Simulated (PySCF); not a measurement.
Input of a response calculation (the driver script's job line, then coordinates in Å):

```
{"job": {"kind": "uv", "xc": "PBE0", "basis": "def2-SVPD", "nstates": 8, "ntriplets": 3}, "charge": 0, "multiplicity": 1}
O      2.786735     1.161144    -0.452185
N      2.312004     0.084589    -0.161165
O      2.945038    -0.916373     0.071848
C      0.868354     0.017485    -0.071492
C      0.160555     1.200733     0.118463
C     -1.214560     1.180299     0.234962
C     -1.897646    -0.024824     0.153861
C     -1.209506    -1.207076    -0.050759
C      0.171802    -1.187149    -0.159476
F      0.806662    -2.337251    -0.385339
H      0.717510     2.123806     0.173183
H     -1.753419     2.101162     0.389743
H     -2.972374    -0.044417     0.245793
H     -1.721834    -2.152599    -0.129604
```

Its output, with some lines taken out ([cut]) and without the SCF cycles:

```
converged SCF energy = -535.0376491713

Static polarisability (au): isotropic 85.098, principal 48.786 94.700 111.808

Singlet excitations
state   eV       nm        f      main configurations
[cut]
  2   4.4581    278.1   0.01212   H->L 0.43, H-3->L 0.42
  3   4.5200    274.3   0.02700   H->L 0.48, H-3->L 0.42
  4   5.1848    239.1   0.17989   H-1->L 0.46, H-2->L 0.39
  5   6.0606    204.6   0.00679   H-1->L+1 0.32, H->L+2 0.23, H->L+1 0.23
[cut]
  7   6.5159    190.3   0.10864   H->L+1 0.39, H-1->L+1 0.27, H-1->L+2 0.20
  8   6.7137    184.7   0.04479   H-2->L+1 0.66, H->L+2 0.15, H->L+1 0.08

Triplet excitations (Tamm-Dancoff, eV): 3.3378 3.4215 3.7820
```

Level of theory: PySCF, TDDFT PBE0/def2-SVPD, vertical, gas phase, core orbitals frozen in the response. Geometry: GFN2-xTB; no solvent, vibrations or thermal averaging.

**Question.** Restore the lines that were cut, in order.

**Answer.** 
```
  1   3.9354    315.0   0.00886   H-2->L 0.49, H-1->L 0.42
  6   6.2253    199.2   0.06153   H-4->L 0.74, H->L+2 0.09
```

**Question.** Give the energy of state 3 in hartree, cm⁻¹ and kJ/mol.

**Answer.** 0.16611 hartree, 36456 cm⁻¹, 436.1 kJ/mol.

**Question.** What is the gap between the lowest singlet and the lowest triplet?

**Answer.** 3.9354 − 3.3378 = 0.5976 eV (full response against Tamm–Dancoff).

**Question.** What is the total energy of state 3 at this geometry?

**Answer.** -535.03765 + 0.16611 = -534.87154 hartree.

**Question.** Which species is it?

**Answer.** `O=[N+]([O-])c1ccccc1F` (C6H4FNO2), point group C1.

H and L stand for HOMO and LUMO.

The run took 51 s on x86-64 server, one thread, no GPU (shared host).

The values belong to the conformer `[O:1]=[N+:2]([O-:3])[c:4]1[cH:5][cH:6][cH:7][cH:8][c:9]1[F:10]`: O1–N2–C4–C5 -21°.
